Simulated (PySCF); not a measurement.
C₆H₃N.
Numbering: `[CH:1]#[C:2][CH2:3][C:4]#[C:5][C:6]#[N:7]` (hydrogens: H8 on C1; H9, H10 on C3)

Structure used (PBE0-D3(BJ)/def2-SVP), in Å, numbered top down from 1:
```xyz
10
C6H3N angstrom
C     -1.4529    2.2918    0.0256
C     -1.2931    1.1060    0.1957
C     -1.1029   -0.3281    0.4022
C      0.2895   -0.7502    0.3088
C      1.4466   -1.1109    0.2347
C      2.7556   -1.5238    0.1530
N      3.8613   -1.8769    0.0856
H     -1.5976    3.3457   -0.1257
H     -1.6970   -0.8946   -0.3372
H     -1.4964   -0.6186    1.3928
```

Linear response at B3LYP/def2-SVPD (PySCF, frozen core in the response, non-relativistic). Isolated species at its PBE0-D3(BJ)/def2-SVP geometry, gas phase.

Static isotropic polarisability: 77.26 au (11.45 Å³), principal values 46.3, 61.9, 123.6 au.

(1) What is the polarisability at 1064 nm and at the sodium D line?

(2) What is the isotropic C6 coefficient between two such molecules, C6 = (3/π)∫α(iω)² dω?

(3) Which effective excitation energy ω̄ makes London's formula C6 = (3/4)α²ω̄ exact here?

(4) What three-body coefficient follows from the one-pole estimate C9 = (3/4)·α·C6?

(5) What does −C6/R⁶ come to at R = 12 Å between centres?

(6) How many electrons N does the Slater–Kirkwood formula C6 = (3/4)·√N·α^(3/2) need to give this C6?

Answers

(1) 78.20 au at 1064 nm (+1.2 %), 80.46 au at 589.3 nm (+4.1 %). The rise at 589.3 nm is 3.40 times that at 1064 nm; a pure ω² law gives 3.26. The lowest singlet lies at 246 nm, shorter than both wavelengths.

(2) 2074 au (Eh·bohr⁶) by a ten-point quadrature over imaginary frequencies, which is 1240 eV·Å⁶ or 120 J·nm⁶/mol.

(3) ω̄ = 4·C6/(3α²) = 0.463 Eh = 12.6 eV. A one-pole form α(ω) = α/(1 − ω²/ω̄²) fitted to the 1064 nm value gives 10.6 eV.

(4) 120000 au. This is an estimate from the two numbers above, not a computed integral.

(5) -40 J/mol. This is the leading, orientation-averaged term; C8 and higher terms are left out.

(6) N = (4·C6/3)²/α³ = 16.6; the species has 46 electrons in all.

Time and hardware: the TDDFT B3LYP/def2-SVPD run behind this (10 atoms in its input) took 24 s of wall time on one thread (processor not recorded).
